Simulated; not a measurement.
A set of 12 reactions (ligand exchange), with CCSD(T)/CBS values in kJ/mol:

| reaction | ΔE |
| --- | --- |
| `C=CS[Si](F)(F)F` + HBr → `F[Si](F)(F)Br` + `C=CS` | -30.9 |
| `CCBB[SiH3]` + `O[SiH2][SeH]` → `O[SiH2][Se][SiH3]` + `BBCC` | -72.2 |
| `BN([SiH3])[SiH2]Cl` + `[OH][SnH2][Cl]` → `[SiH3][O][SnH2][Cl]` + `BN[SiH2]Cl` | -62.7 |
| `CC[CH](C)[AlH2]` + `CCNC` → `CC[N](C)[AlH2]` + `CCCC` | -118.6 |
| `C=C[Si](N)(Cl)O[SiH3]` + `[NH2][SnH3]` → `[SiH3][NH][SnH3]` + `C=C[Si](N)(O)Cl` | 48.7 |
| `N[SiH](Cl)N[SiH3]` + `COB(O)S` → `COB(S)O[SiH3]` + `N[SiH](N)Cl` | -32.5 |
| `CB(N)O` + H₂Te → `NB(O)[TeH]` + CH₄ | -38.2 |
| `O[CH2][Zn][F]` + HBr → `[F][Zn][Br]` + CH₃OH | -175.4 |
| `BS[SiH2][SiH2]C` + `O=C[SeH]` → `B[Se]C=O` + `C[SiH2][SiH2]S` | -0.6 |
| `[SiH3]O[SiH3]` + `BS` → `BS[SiH3]` + `O[SiH3]` | 55.2 |
| `BOC(=N)Cl` + `N=CF` → `BN=CF` + `N=C(O)Cl` | -8.1 |
| `CO[SiH2][Si](O)(O)F` + `BN` → `BN[SiH2]OC` + `O[SiH](O)F` | -73.7 |

Computed with an electronic-structure code on PBE0-D4/def2-TZVP structures; ΔE is electronic, products minus reactants. CCSD(T)/CBS adds triple-zeta CCSD(T) − MP2 to the extrapolated MP2 energy (def2 sets, frozen cores). This one scheme is used for every species. Functionals use def2-TZVPP. B3LYP here is the variant with VWN-RPA as its local correlation; programs differ in this. Elements past krypton have def2 core potentials. For Br, Se, Sn, Te outer-core shells are correlated without core-valence functions, which leaves a few kJ/mol of doubt a bond. Scalar relativity is left out up to krypton. One conformer a species, not always the lowest.

Question: Give the mean, mean absolute and largest difference (level minus CCSD(T)/CBS, kJ/mol) for: PBE-D4, B3LYP-D4, ωB97X-V, ωB97M-V, B2PLYP, PBE, r2SCAN, PBE0, B3LYP, HF/def2-TZVPP, MP2/def2-TZVPP, HF/def2-QZVPP, SCS-MP2/def2-QZVPP, CCSD/CBS(def2). (An estimate is asked.)

Answer: the program gave:
```json
{"level": "PBE-D4", "mean": "4.8", "mean absolute": "11.6", "largest": "30.6"}
{"level": "B3LYP-D4", "mean": "2.8", "mean absolute": "5.9", "largest": "15.7"}
{"level": "ωB97X-V", "mean": "2.6", "mean absolute": "3.4", "largest": "7.4"}
{"level": "ωB97M-V", "mean": "2.1", "mean absolute": "3.1", "largest": "10.5"}
{"level": "B2PLYP", "mean": "0.4", "mean absolute": "4.3", "largest": "9.9"}
{"level": "PBE", "mean": "3.8", "mean absolute": "11.4", "largest": "29.7"}
{"level": "r2SCAN", "mean": "0.9", "mean absolute": "5.5", "largest": "-19.5"}
{"level": "PBE0", "mean": "1.6", "mean absolute": "7.0", "largest": "-18.1"}
{"level": "B3LYP", "mean": "1.3", "mean absolute": "7.3", "largest": "-15.6"}
{"level": "HF/def2-TZVPP", "mean": "-4.2", "mean absolute": "12.8", "largest": "-41.3"}
{"level": "MP2/def2-TZVPP", "mean": "-0.9", "mean absolute": "3.4", "largest": "10.3"}
{"level": "HF/def2-QZVPP", "mean": "-4.6", "mean absolute": "14.0", "largest": "-45.0"}
{"level": "SCS-MP2/def2-QZVPP", "mean": "-1.5", "mean absolute": "3.1", "largest": "-9.1"}
{"level": "CCSD/CBS(def2)", "mean": "-0.5", "mean absolute": "2.1", "largest": "-6.2"}
```

The largest T1 diagnostic in the set is 0.016, for `B[Se]C=O` (customary mark 0.02).

CCSD(T)/CBS is a level of theory with its own doubt, and the functionals carry their triple-zeta basis error, so these figures describe this set and don't rank the functionals.

Wall-clock times of runs on species here (2 to 16 atoms): PBE-D4/def2-TZVPP single point (47 runs), 0.3 to 6 s each on 2 to 4 threads, plus one NVIDIA H100 GPU for 5 of the runs; B3LYP-D4/def2-TZVPP single point (47 runs), 0.35 to 9.6 s each on 2 to 4 threads, plus one NVIDIA H100 GPU for 5 of the runs; B97M-V/def2-TZVPP single point (35 runs), 0.9 to 19 s each on 2 to 4 threads; MP2/def2-QZVPP single point (34 runs), 3.3 to 50 s each on 2 to 4 threads, plus one NVIDIA H100 GPU for 6 of the runs; PBE0-D4/def2-TZVP relaxation (46 runs), 0.85 s to 2.7 min each on 2 to 4 threads, plus one NVIDIA H100 GPU for 6 of the runs; PBE0-D4/def2-TZVP vibrational analysis (35 runs), 1.5 s to 3.9 min each on 2 to 4 threads. They ran on various AMD EPYC, Arm Neoverse and Intel Xeon processors (where recorded). Some hosts and some GPUs were shared, and the program was a development build.
